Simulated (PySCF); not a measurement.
Positional isomers: quinoline methyl. All species are isolated molecules in the gas phase. Strings in code marks are SMILES.

The vertical ionisation energy (Delta-SCF) from two functionals at the same geometries (B3LYP-D3(BJ)/def2-SVP), both in PySCF: PBE-D3(BJ)/def2-TZVP and TPSSh-D3(BJ)/def2-TZVP. Delta-SCF ions had no search for a lower state. 

```
species            PBE-D3(BJ)/def2-TZVP (eV)  TPSSh-D3(BJ)/def2-TZVP (eV)
-----------------  -------------------------  ---------------------------
`Cc1ccc2cccnc2c1`                       8.19                         8.15
`c1ccnc2c1cccc2C`                       8.10                         8.06
`Cc1ccnc2ccccc12`                       8.22                         8.18
```

Over these rows, drawn at random from the members with no instability flagged (it was tested for open shells, ions and some series alone), PBE minus TPSSh-D3(BJ): mean +0.04 eV, from +0.04 eV to +0.04 eV.
